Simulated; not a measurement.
C2H7NOSi can be A, `NC1([SiH3])CO1`, or B, `CN1C[SiH]1O`.

Program: an electronic-structure code. Geometries: PBE0-D4/def2-TZVP. ΔE: electronic, gas phase. CCSD(T)/CBS adds triple-zeta CCSD(T) − MP2 to the extrapolated MP2 energy (def2 sets, frozen cores). Functionals use def2-TZVPP. B3LYP here is the variant with VWN-RPA as its local correlation; programs differ in this. Each species was taken in one conformer, which may not be the lowest.

A:

Z-matrix (Å, degrees):
```
C
Si 1 1.884
C 1 1.461 2 119.4
N 1 1.409 2 115.3 3 152.7
O 1 1.456 2 113.8 3 -65.5
H 2 1.488 1 109.0 3 150.3
H 2 1.484 1 108.5 3 30.5
H 2 1.485 1 110.4 3 -90.1
H 3 1.089 1 121.1 2 3.3
H 3 1.090 1 118.1 2 153.9
H 4 1.012 1 112.1 2 60.4
H 4 1.013 1 112.7 2 -176.4
```

B:

Z-matrix (Å, degrees):
```
C
N 1 1.429
H 1 1.092 2 109.8
H 1 1.100 2 112.3 3 -120.2
H 1 1.096 2 111.1 3 119.2
C 2 1.491 1 123.6 3 169.1
Si 2 1.676 1 147.9 3 61.8
H 6 1.096 2 115.4 1 -38.0
H 6 1.091 2 115.4 1 95.1
O 7 1.634 2 121.1 1 -121.7
H 7 1.475 2 123.0 1 17.0
H 10 0.960 7 116.4 2 -29.4
```

Task: Which isomer does CCSD(T)/CBS put lower? Give the gap. (An estimate is asked.)

Result: Computed: B, by 44.4 kcal/mol.

Task: Give E(B) − E(A) in kcal/mol with B3LYP-D4, LDA (SPW92), ωB97M-V, CCSD(T)/def2-TZVPP, PBE-D4, CCSD(T)/def2-SVP, MP2/def2-TZVPP. (An estimate is asked.)

Result: The calculation gave: B3LYP-D4 -43.2, LDA (SPW92) -41.4, ωB97M-V -43.5, CCSD(T)/def2-TZVPP -43.0, PBE-D4 -39.9, CCSD(T)/def2-SVP -34.1, MP2/def2-TZVPP -45.5. None reverses the order clearly.

Task: Does the order hold for the free energy at 298.15 K (harmonic terms from PBE0-D4)? (Estimate.)

Result: Computed: Yes: G(B) − G(A) = -42.2 kcal/mol, for one conformer each.

Largest T1 diagnostic: 0.012.

From BLYP to BHLYP (50 % exact exchange), in def2-TZVPP and without D4, E(B) − E(A) moves by −3.5 kcal/mol. Leaving LDA and LC-ωPBE aside and taking each functional with its dispersion term where it has one, the values, not all of them listed here, spread over 6.4 kcal/mol, from BHLYP-D4 to revPBE-D4. LDA lies −1.4 kcal/mol from PBE without D4.

Wall-clock times of runs on species here (12 atoms): revPBE-D4/def2-TZVPP single point (2 runs), 1.1 s each; LC-wPBE/def2-TZVPP single point (2 runs), 1.4 s each; BHLYP-D4/def2-TZVPP single point (2 runs), 1.6 to 1.8 s each; B97M-V/def2-TZVPP single point (2 runs), 3.3 to 3.9 s each; PBE0-D4/def2-TZVP relaxation (2 runs), 18 to 19 s each; PBE0-D4/def2-TZVP vibrational analysis (2 runs), 85 to 87 s each. They ran on 4 threads of Intel Xeon 6975P-C or Intel Xeon 6985P-C. The hosts were shared, so the times are rough. The program was a development build.
